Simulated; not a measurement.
Kinetic energies: the exact non-interacting value of the Kohn-Sham orbitals and orbital-free approximations, as 100 (|E| - |E exact|)/|E exact|, negative where the magnitude is too small. Species: Cr [Ar] 3d5 4s1; Tm16+ [Kr] 4d10 4f7; Be [He] 2s2; Ne [Ne]. All-electron calculation, non-relativistic Kohn-Sham, r2SCAN, spin-polarised, spherical densities, point nucleus; meta-GGA in the generalised Kohn-Sham scheme. Program: a radial shooting solver on a logarithmic mesh with Libxc functionals. Every spin shell is full or empty, so the densities are truly spherical. Functionals are evaluated on that one density, not self-consistently.

functional            Cr    Tm16+       Be       Ne
exact (hartree)  1043.58  12854.7  14.5821  128.640
Thomas-Fermi       -6.68    -4.89   -10.06    -8.48
von Weizsacker    -46.55   -62.33    -6.25   -29.70
LC94               +0.01    +0.01    +0.29    -0.10
Perdew 92          -0.73    -0.69    +0.37    -0.66
LKT               +25.91   +17.12   +54.75   +36.69
PG1               +20.69   +13.40   +47.36   +30.17
DePristo-Kress     -0.06    -0.19    -1.17    -0.35
Ernzerhof          -0.28    -0.46    +2.51    +0.23

Cost: 4 timed runs behind this needed 0.14 to 0.3 s of wall time each, on one thread (processor not recorded).
